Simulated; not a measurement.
`B[S][AlH2]` + `F/C=C\S` → `F/C=C/[S][AlH2]` + `BS`  (ligand exchange at the Al–S bond)

Isolated molecules relaxed with PBE0-D4/def2-TZVP; ΔE leaves out vibrations. CCSD(T)/CBS is the MP2 limit (def2-TZVPP, def2-QZVPP) plus CCSD(T) − MP2 in def2-TZVPP, frozen cores. This one scheme is used for every species. Double bonds are as drawn, so ΔE can hold a change between cis and trans. DFT in def2-TZVPP. B3LYP here is the variant with VWN-RPA as its local correlation; programs differ in this. Each species was taken in one conformer, which may not be the lowest.

`B[S][AlH2]`:

Cartesian coordinates in Å:
```
B 0.036 1.259 0.893
S -0.003 -0.489 1.260
Al -0.036 -1.289 -0.795
H 0.038 1.661 -0.231
H 0.060 2.010 1.820
H -0.021 -0.288 -2.014
H -0.074 -2.863 -0.934
```

`F/C=C\S`:

```xyz
7

F     1.026    1.268   -0.362
C     0.599    0.039   -0.684
C    -0.340   -0.580    0.012
S    -1.184    0.014    1.414
H     1.097   -0.371   -1.552
H    -0.638   -1.571   -0.304
H    -0.560    1.201    1.475
```

`F/C=C/[S][AlH2]`:

Cartesian coordinates in Å:
```
F 1.301 1.641 0.957
C 1.080 0.488 0.336
C 0.304 -0.460 0.886
S -0.061 -1.980 0.058
Al -1.117 -0.287 -0.923
H 1.624 0.387 -0.597
H -0.144 -0.260 1.856
H -2.449 0.251 -0.268
H -0.540 0.221 -2.304
```

`BS`:

Z-matrix (Å, degrees):
```
B
S 1 1.765
H 1 1.192 2 115.8
H 1 1.190 2 121.4 3 -180.0
H 2 1.344 1 99.2 3 180.0
```

Task: Is it downhill or uphill in electronic energy at CCSD(T)/CBS, and by how much? (An estimate is asked.)

Result: the program gave: Nearly level: ΔE = -0.3 kcal/mol.

Task: What do these levels give: r2SCAN-D4, PBE0-D4, ωB97X-V, PBE, r2SCAN, B3LYP, HF/def2-TZVPP, SCS-MP2/def2-TZVPP, CCSD/def2-TZVPP, HF/def2-QZVPP, MP2/def2-QZVPP, SCS-MP2/def2-QZVPP? (Estimate.)

Result: The calculation gave: r2SCAN-D4 -2.0, PBE0-D4 -1.8, ωB97X-V -0.8, PBE -1.6, r2SCAN -1.9, B3LYP 1.4, HF/def2-TZVPP 3.4, SCS-MP2/def2-TZVPP -0.3, CCSD/def2-TZVPP 0.2, HF/def2-QZVPP 3.5, MP2/def2-QZVPP -1.1, SCS-MP2/def2-QZVPP 0.1 kcal/mol.

Largest T1 diagnostic among the species: 0.015.

In def2-TZVPP, CCSD(T) changes the Hartree–Fock value by −4.0 kcal/mol (the triples alone add −0.9 kcal/mol) and MP2 changes it by −4.8 kcal/mol.

Wall-clock times of runs on species here (5 to 9 atoms): PBE0-D4/def2-TZVPP single point (4 runs), 0.55 to 2.8 s each on 2 to 4 threads; r2SCAN-D4/def2-TZVPP single point (4 runs), 1.2 to 4.8 s each on 2 to 4 threads; MP2/def2-QZVPP single point (3 runs), 9.5 to 17 s each on 2 to 4 threads; CCSD(T)/def2-QZVPP single point, 12 s on 2 threads; CCSD(T)/def2-TZVPP single point (4 runs), 1.5 to 82 s each on 2 to 4 threads; PBE0-D4/def2-TZVP vibrational analysis (3 runs), 8 to 62 s each on 2 threads. They ran on various AMD EPYC and Arm Neoverse processors. The hosts were shared with other jobs. The program was a development build.
